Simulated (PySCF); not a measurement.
Unrelated species, one level of theory. Method: TDDFT wB97X-D/def2-SVPD, vertical, gas phase, core orbitals frozen in the response (PySCF 2.14.0, density-fitted response routines). Geometries: PBE0-D3(BJ)/def2-SVP; one conformer of each isolated species. Triplets are in the Tamm–Dancoff approximation. Atoms past krypton carry core potentials; spin–orbit coupling is left out.

Task: Rank by computed lowest singlet excitation energy, lowest first.
A. `CSc1ccc(C)cc1`
B. `CO[Si@H](C)C#N`
C. `[H]/P=C(/[SiH3])[Si](C)(C)C`
D. `[H][Sn]([H])([H])[CH2]CCC`
E. `CCC[SiH]1C=CC=C1`
F. `[O+]#[C-]->[Cu][SH]`
G. `CO[C@@H]1C/C1=C(\F)Cl`
H. `CC[N]([GeH3])[GeH3]`

Result: F (3.37 eV), C (3.78 eV), E (4.47 eV), A (4.83 eV), H (5.74 eV), G (6.38 eV), B (6.95 eV), D (7.32 eV).

| SMILES | S1 (eV) | gap (eV) | first f ≥ 0.01 (nm) | T1 (eV) | HOMO (eV) | S1 mainly |
| --- | --- | --- | --- | --- | --- | --- |
| [O+]#[C-]->[Cu][SH] | 3.37 | 7.33 | 322 | 3.29 | -8.22 | H→L (94%) |
| [H]/P=C(/[SiH3])[Si](C)(C)C | 3.78 | 8.74 | 246 | 2.78 | -9.24 | H→L (99%) |
| CCC[SiH]1C=CC=C1 | 4.47 | 8.79 | 277 | 2.76 | -8.48 | H→L (98%) |
| CSc1ccc(C)cc1 | 4.83 | 9.02 | 257 | 3.82 | -7.62 | H→L (83%) |
| CC[N]([GeH3])[GeH3] | 5.74 | 10.08 | 197 | 5.39 | -8.38 | H→L+1 (74%) |
| CO[C@@H]1C/C1=C(\F)Cl | 6.38 | 10.66 | 184 | – | -9.28 | H-1→L (83%) |
| CO[Si@H](C)C#N | 6.95 | 11.78 | – | – | -10.64 | H-2→L (27%) |
| [H][Sn]([H])([H])[CH2]CCC | 7.32 | 11.25 | 169 | 6.69 | -9.59 | H→L (68%) |

H and L stand for HOMO and LUMO; a dash means that no computed state gives the value.

- `[O+]#[C-]->[Cu][SH]`: for S1 the Löwdin share of copper is 9% in HOMO and 21% in LUMO.
- `[H]/P=C(/[SiH3])[Si](C)(C)C`: Löwdin shares by element: HOMO phosphorus 46%, carbon 22% or more, hydrogen 12% or more, silicon 8% or more; LUMO phosphorus 46%, carbon 34% or more, hydrogen 6% or more, silicon 4% or more.
- `CCC[SiH]1C=CC=C1`: Löwdin shares by element: HOMO carbon 88% or more; LUMO carbon 74% or more (atoms not listed hold the other 26%).
- `CSc1ccc(C)cc1`: Löwdin shares by element: HOMO sulfur 40%, carbon 31% or more (atoms not listed hold the other 29%); LUMO carbon 70% or more (atoms not listed hold the other 30%).
- `CC[N]([GeH3])[GeH3]`: Löwdin shares by element: HOMO nitrogen 55%, germanium 15%, carbon 8% or more (atoms not listed hold the other 22%); LUMO germanium 55%, hydrogen 12% or more (atoms not listed hold the other 33%).
- `CO[C@@H]1C/C1=C(\F)Cl`: Löwdin shares by element: HOMO carbon 55% or more, chlorine 21%, fluorine 8% (atoms not listed hold the other 16%); LUMO carbon 58% or more, chlorine 9% (atoms not listed hold the other 33%).
- `CO[Si@H](C)C#N`: Löwdin shares by element: HOMO oxygen 53%, carbon 13% or more, silicon 9%, hydrogen 7% or more (atoms not listed hold the other 18%); LUMO carbon 26% or more, nitrogen 25%, silicon 21%, oxygen 7% (atoms not listed hold the other 21%).
- `[H][Sn]([H])([H])[CH2]CCC`: Löwdin shares by element: HOMO carbon 53% or more, tin 22% (atoms not listed hold the other 25%); LUMO tin 61%, hydrogen 26% or more.

Time and hardware: 8 timed runs behind this (TDDFT wB97X-D/def2-SVPD; inputs of 5 to 20 atoms) took 9.2 s to 11 min of wall time each (median 1.7 min), on one thread of Arm Neoverse N1 or Intel Xeon at 2.5 GHz (where recorded). Some hosts were shared with other jobs, which can slow a run.
